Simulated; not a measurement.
All-electron atom: a nucleus of charge 91.6 with 90 electrons in [Rn] 5f4.

Calculated with a radial shooting solver on a logarithmic mesh with Libxc functionals: scalar-relativistic Kohn-Sham, PBE, spin-unpolarised, spherical densities, point nucleus.

Energy parts (eV):
| part | energy |
|---|---|
| total | -752871.36 |
| kinetic | 885016.02 |
| electron-nucleus | -1905156.30 |
| Hartree | 280010.51 |
| exchange-correlation | -12741.58 |

Orbitals (lengths in bohr, moments of r in powers of bohr; r(90%) holds 90 % of the orbital's charge):
orbital  occ.  eigenvalue (eV)      <r>      <r^2>  r(90%)       <r^4>
1s          2        -114885.5  0.01372  0.0002645  0.0254   1.997e-07
2s          2        -21447.81  0.05764   0.003955  0.0900  0.00002743
2p          6        -17833.16  0.05369   0.003534  0.0878  0.00002493
3s          2        -5409.604   0.1487    0.02534   0.218   0.0009684
3p          6        -4405.617   0.1530    0.02716   0.229    0.001154
3d         10        -3531.984   0.1391    0.02261   0.215   0.0008907
4s          2        -1377.366   0.3223     0.1172   0.461     0.01964
4p          6        -1049.548   0.3472     0.1368   0.501     0.02729
4d         10        -718.5967   0.3605     0.1495   0.533     0.03441
4f         14        -367.0392   0.3576     0.1499   0.555     0.04021
5s          2        -307.9275   0.6731     0.5062   0.950      0.3595
5p          6        -207.1212   0.7587     0.6459    1.08      0.5970
5d         10        -100.9227   0.8958     0.9121    1.31       1.267
6s          2         -52.9054    1.506      2.534    2.14       9.267
6p          6         -29.6579    1.874      3.953    2.71       23.51
5f          4          -8.7682    1.668      3.608    2.84       34.65

The highest occupied level is 5f at -8.768 eV. The density falls to 0.001 e/bohr^3 at r = 4.00 bohr.

Timing: the calculation behind this took 0.24 s on one thread (processor not recorded).
